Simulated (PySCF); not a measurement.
Consider 3-bromo-1-methyl-1H-1,2,4-triazole, `Cn1cnc(Br)n1` (C3H4BrN3). Coordinates in Å; atoms count from 1 in this order:
```
C    -1.6007   -0.4272   -0.2465
N    -0.2263   -0.0552   -0.0386
C     0.2829    1.0440    0.5508
N     1.5986    0.9978    0.5423
C     1.8368   -0.1733   -0.0785
Br    3.5532   -0.8113   -0.4004
N     0.7672   -0.8516   -0.4492
H    -1.8166   -1.3753    0.2652
H    -2.2463    0.3616    0.1593
H    -1.8008   -0.5463   -1.3204
H    -0.3359    1.8395    0.9655
```

Energies: ωB97X-D3(BJ)/ma-def2-TZVP (PySCF, density fitting, integration grid level 2) on PBE0-D3(BJ)/def2-SVP structures. ωB97X-D3(BJ) is ωB97X-V with D3(BJ) in place of VV10. Thermal corrections: PBE0-D3(BJ)/def2-SVP frequencies, unscaled, ideal gas at 298.15 K and 1 bar, quasi-RRHO entropy.

(1) What are the vertical and the adiabatic ionisation energy for forming the radical cation?

(2) What oxidation potential follows in THF (IEF-PCM), given that Fc+/Fc comes at 4.74 V absolute with this functional and basis?

(3) How far is −ε(HOMO) from the vertical value by ΔSCF?

## Answers

(1) 9.53 eV vertical and 9.21 eV adiabatic, the latter with zero-point energy.

(2) In the gas phase ΔG of oxidation is 9.173 eV, and solvation is -29.7 kJ/mol for the parent and -209.6 kJ/mol for the product, so the absolute potential is 7.31 V, or 2.57 V against Fc+/Fc. Fc+/Fc in THF, 4.74 V, is ωB97X-D3(BJ)/ma-def2-TZVP on PBE0-D3(BJ)/def2-SVP structures with GFN2-xTB thermal terms. Benchmark calculations put it near 5.0 V in acetonitrile and DMSO, so it is about 0.3 V low, and the value against it can read up to that much too high. The solvent is electrostatics only, on gas-phase structures; the absolute scale refers to an electron at rest in vacuum.

(3) −ε(HOMO) = 9.64 eV, which is 0.11 eV above the ΔSCF value.

Caveats: spin-orbit coupling is left out of the energies, which matters for open shells on the heavier atoms; atoms from Ga to Kr are treated without relativity.

The PySCF run behind this (11 atoms in its input) took 25 min of wall time on one thread of Intel Xeon 6975P-C, with a peak memory of 1.5 GiB. The host was shared, so the time is rough.
